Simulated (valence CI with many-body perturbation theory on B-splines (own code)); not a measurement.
# Ts³⁵⁺: E2, M1 decay

Computed by configuration interaction combined with many-body perturbation theory (CI+MBPT): four valence electrons over a frozen Dirac-Fock core [Xe] 4f14 5d10, radial functions for each j: 8 s, 8 p, 9 d, 9 f, 6 g, 3 h, 2 i, with the one-electron correlation potential Σ1 (screened to all orders), the two-electron term Σ2, the three-electron term Σ3, Breit, model QED; selected single and double excitations, second order for the rest, scaled by the run's own slope (own B-spline code, finite nucleus).

No measured spectrum was set against this ion. As an estimate, large intervals hold to a few tenths of a per cent, small ones and those within an open d or f shell to about a per cent. Core correlation moves these levels by up to 15000 cm⁻¹, and in measured spectra 5 to 20 % of such shifts remained as error; rates that hang on mixing are uncertain with them. The start configuration was taken from a lighter ion of the sequence.

Lines 1 to 50 of 120 in falling wavelength, among levels below 33.032 eV, chosen from the decays that carry over 1 % of a level's rate. Wavelengths and rates use the calculated energies. Electric multipoles are in the length gauge, E1 and E2 with the static RPA response of the core. Weak lines are less certain than strong ones. Lines between different terms over intervals too small for the method are left out, as are lines whose strength nearly cancels.

Levels are named by their leading jj configuration (3d3/2^4 stands for four electrons in 3d with j = 3/2), which in mixed levels can hold well under half, so a name can repeat and another be missing. Letters in brackets count levels of one name in rising energy.

```csv
λ vac (Å),Upper,Lower,Type,A (s⁻¹),Branch %
34130,(5f5/2^3 5f7/2) J=8,(5f5/2^3 5f7/2) J=7,M1,1.93e-01,100.0
23980,(5f5/2^3 5f7/2) J=7,(5f5/2^3 5f7/2) J=6 [a],M1,1.02e+00,100.0
8047,(5f5/2^3 5f7/2) J=5 [c],(5f5/2^3 5f7/2) J=4 [c],M1,1.78e+01,1.1
7921,(5f5/2^3 5f7/2) J=3 [c],(5f5/2^3 5f7/2) J=4 [c],M1,2.47e+01,2.2
4547,(5f5/2^4) J=2,(5f5/2^4) J=4,E2,8.95e-03,100.0
4547,(5f5/2^3 5f7/2) J=6 [a],(5f5/2^3 5f7/2) J=5 [a],M1,2.16e+02,99.0
4374,(5f5/2^3 5f7/2) J=5 [b],(5f5/2^3 5f7/2) J=6 [a],M1,2.96e+01,1.7
4241,(5f5/2^2 5f7/2^2) J=8 [b],(5f5/2^2 5f7/2^2) J=7 [a],M1,1.07e+02,1.7
4175,(5f5/2^3 5f7/2) J=2 [c],(5f5/2^3 5f7/2) J=1 [b],M1,2.24e+02,9.8
3502,(5f5/2^3 5f7/2) J=4 [b],(5f5/2^3 5f7/2) J=3 [b],M1,1.94e+02,18.4
3151,(5f5/2^3 5f7/2) J=5 [b],(5f5/2^3 5f7/2) J=4 [a],M1,1.90e+02,11.2
3120,(5f5/2^3 5f7/2) J=4 [b],(5f5/2^3 5f7/2) J=3 [a],M1,2.47e+01,2.3
3075,(5f5/2^3 5f7/2) J=4 [c],(5f5/2^3 5f7/2) J=5 [b],M1,1.10e+02,4.6
3052,(5f5/2^3 5f7/2) J=5 [c],(5f5/2^3 5f7/2) J=4 [b],M1,2.15e+02,13.2
3033,(5f5/2^3 5f7/2) J=3 [c],(5f5/2^3 5f7/2) J=4 [b],M1,3.39e+01,3.1
2781,(5f5/2^3 5f7/2) J=6 [b],(5f5/2^3 5f7/2) J=5 [b],M1,6.53e+01,14.5
2475,(5f5/2^2 5f7/2^2) J=6 [b],(5f5/2^2 5f7/2^2) J=6 [a],M1,1.90e+02,1.8
2277,(5f5/2^3 5f7/2) J=4 [b],(5f5/2^3 5f7/2) J=4 [a],M1,2.64e+01,2.5
2229,(5f5/2^3 5f7/2) J=5 [b],(5f5/2^3 5f7/2) J=5 [a],M1,1.44e+02,8.5
2225,(5f5/2^3 5f7/2) J=5 [c],(5f5/2^3 5f7/2) J=5 [b],M1,7.83e+01,4.8
2045,(5f5/2^3 5f7/2) J=4 [c],(5f5/2^3 5f7/2) J=3 [b],M1,1.31e+03,55.4
2030,(5f5/2^4) J=0,(5f5/2^4) J=2,E2,2.21e+00,100.0
1928,(5f5/2^2 5f7/2^2) J=5 [b],(5f5/2^3 5f7/2) J=6 [b],M1,1.68e+02,1.3
1840,(5f5/2^3 5f7/2) J=3 [c],(5f5/2^3 5f7/2) J=2 [b],M1,1.10e+02,10.0
1835,(5f5/2^3 5f7/2) J=2 [c],(5f5/2^3 5f7/2) J=2 [b],M1,3.23e+02,14.1
1830,(5f5/2^3 5f7/2) J=6 [b],(5f5/2^3 5f7/2) J=7,M1,1.16e+02,25.8
1753,(5f5/2^3 5f7/2) J=4 [b],(5f5/2^3 5f7/2) J=5 [a],M1,4.88e+01,4.6
1715,(5f5/2^2 5f7/2^2) J=4 [c],(5f5/2^3 5f7/2) J=4 [c],M1,1.07e+03,4.4
1700,(5f5/2^3 5f7/2) J=6 [b],(5f5/2^3 5f7/2) J=6 [a],M1,1.65e+01,3.7
1669,(5f5/2^2 5f7/2^2) J=3 [b],(5f5/2^3 5f7/2) J=4 [c],M1,3.98e+02,3.4
1625,(5f5/2^3 5f7/2) J=3 [c],(5f5/2^3 5f7/2) J=3 [b],M1,3.20e+02,29.1
1621,(5f5/2^3 5f7/2) J=2 [c],(5f5/2^3 5f7/2) J=3 [b],M1,2.97e+01,1.3
1559,(5f5/2^3 5f7/2) J=3 [c],(5f5/2^3 5f7/2) J=2 [a],M1,4.06e+02,36.9
1556,(5f5/2^3 5f7/2) J=4 [c],(5f5/2^3 5f7/2) J=4 [a],M1,3.78e+02,16.0
1555,(5f5/2^3 5f7/2) J=2 [c],(5f5/2^3 5f7/2) J=2 [a],M1,2.04e+02,8.9
1538,(5f5/2^3 5f7/2) J=3 [c],(5f5/2^3 5f7/2) J=3 [a],M1,3.77e+01,3.4
1534,(5f5/2^3 5f7/2) J=2 [c],(5f5/2^3 5f7/2) J=3 [a],M1,1.35e+02,5.9
1533,(5f5/2^2 5f7/2^2) J=0 [a],(5f5/2^3 5f7/2) J=1 [b],M1,1.21e+03,16.7
1475,(5f5/2^3 5f7/2) J=5 [c],(5f5/2^3 5f7/2) J=6 [a],M1,6.99e+01,4.3
1445,(5f5/2^2 5f7/2^2) J=5 [a],(5f5/2^3 5f7/2) J=5 [b],M1,3.19e+03,12.2
1408,(5f5/2^2 5f7/2^2) J=4 [b],(5f5/2^3 5f7/2) J=4 [b],M1,1.35e+03,7.4
1398,(5f5/2^2 5f7/2^2) J=6 [a],(5f5/2^3 5f7/2) J=6 [a],M1,2.84e+03,8.3
1339,(5f5/2^3 5f7/2) J=1 [b],(5f5/2^4) J=0,M1,1.08e+04,91.7
1332,(5f5/2^3 5f7/2) J=1 [a],(5f5/2^4) J=2,M1,8.33e+03,100.0
1304,(5f5/2^3 5f7/2) J=5 [c],(5f5/2^3 5f7/2) J=4 [a],M1,2.75e+02,17.0
1301,(5f5/2^3 5f7/2) J=3 [c],(5f5/2^3 5f7/2) J=4 [a],M1,3.73e+01,3.4
1292,(5f5/2^3 5f7/2) J=4 [c],(5f5/2^3 5f7/2) J=5 [a],M1,3.38e+01,1.4
1272,(5f5/2^2 5f7/2^2) J=4 [c],(5f5/2^3 5f7/2) J=4 [b],M1,4.61e+02,1.9
1257,(5f5/2^2 5f7/2^2) J=7 [a],(5f5/2^3 5f7/2) J=7,M1,6.71e+03,37.4
1255,(5f5/2^3 5f7/2) J=5 [a],(5f5/2^4) J=4,M1,1.82e+04,100.0
```

The run behind this took 5.6 min of wall time on one thread of Intel Xeon at 2.3 GHz. The host was shared with other jobs, which can slow a run.
